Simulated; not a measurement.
Reactions of `[OH][GeH2][NH]CF`.

Computed with an electronic-structure code on PBE0-D4/def2-TZVP structures; ΔE is electronic, products minus reactants. CCSD(T)/CBS is the MP2 limit (def2-TZVPP, def2-QZVPP) plus CCSD(T) − MP2 in def2-TZVPP, frozen cores. This one scheme is used for every species. Functionals use def2-TZVPP. Elements past krypton have def2 core potentials. For Ge, Te outer-core shells are correlated without core-valence functions, which leaves a few kJ/mol of doubt a bond. Scalar relativity is left out up to krypton. Each species was taken in one conformer, which may not be the lowest.

```csv
reaction,PBE0-D4 (kJ/mol),ωB97X-V (kJ/mol),CCSD(T)/CBS(def2) (kJ/mol)
`[OH][GeH2][NH]CF` + `C[SiH2]O` → `C[SiH](O)[GeH2][OH]` + `NCF`,5,18,18
`[OH][GeH2][NH]CF` + `CC[TeH]` → `[OH][GeH2][TeH]` + `CCNCF`,-32,-24,-17
`[OH][GeH2][NH]CF` + H–F → `[OH][GeH2][F]` + `NCF`,-55,-60,-48
`[OH][GeH2][NH]CF` + H₂S → `[OH][GeH2][SH]` + `NCF`,-43,-34,-33
`[OH][GeH2][NH]CF` + `F[SiH2][GeH3]` → `[OH][GeH2][GeH3]` + `FCN[SiH2]F`,-60,-57,-59
`[OH][GeH2][NH]CF` + `CBS` → `CBSCF` + `[NH2][GeH2][OH]`,25,29,24
`[OH][GeH2][NH]CF` + CH₃SH → `CSCF` + `[NH2][GeH2][OH]`,12,16,12
`[OH][GeH2][NH]CF` + H₂ → `[OH][GeH3]` + `NCF`,-2,2,6
`[OH][GeH2][NH]CF` + `C=C[SiH](C)O` → `C[SiH](O)[GeH2][OH]` + `C=CNCF`,44,58,66
```

Largest T1 diagnostic: 0.013, for `CBS`.

Wall-clock times of runs on species here: PBE0-D4/def2-TZVP vibrational analysis (19 runs), 0.15 s to 5.1 min each. They ran on 2 to 4 threads of various AMD EPYC, Arm Neoverse and Intel Xeon processors (where recorded). Some shared hosts; development build.
